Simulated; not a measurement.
CH6AlBN2, SMILES `C=N[BH][AlH][NH2]`, relaxed with RKS PBE-D4/def2-SVP from a rough embedded geometry. The force threshold is 0.03 eV/Å; the program also tests the step.

Charge 0, multiplicity 1.

Start:

```xyz
11

C    -0.029    1.709    1.239
N    -0.834    0.818    1.648
B    -0.980   -0.610    1.083
Al    0.007   -1.297   -0.529
N     1.183   -0.287   -1.617
H     0.022    2.695    1.612
H     0.631    1.508    0.352
H    -1.723   -1.280    1.661
H    -0.307   -2.859   -0.992
H     0.560    0.486   -2.036
H     1.469   -0.883   -2.420
```

Question: How much energy does the relaxation release, and in how many steps? (Best estimate.)

Answer: the program gave: 53.46 kcal/mol, in 18 steps, 2 of them rejected.

Question: Which bonds change most? (Estimate.)

Answer: Computed: N2–B3 from 1.544 to 1.350 Å; B3–Al4 from 2.011 to 2.135 Å; Al4–N5 from 1.894 to 1.793 Å; B3–H8 from 1.155 to 1.221 Å.

Question: Give the relaxed structure. (Best estimate.)

Answer: The calculation gave: 
```xyz
11

C     0.040    1.827    1.369
N    -0.401    0.648    1.241
B    -0.845   -0.613    1.049
Al   -0.193   -1.535   -0.763
N     0.772   -0.524   -1.885
H    -0.525    2.701    0.980
H     1.005    2.031    1.880
H    -1.565   -1.120    1.895
H    -0.463   -3.040   -1.258
H     1.028    0.453   -1.720
H     1.147   -0.827   -2.789
```
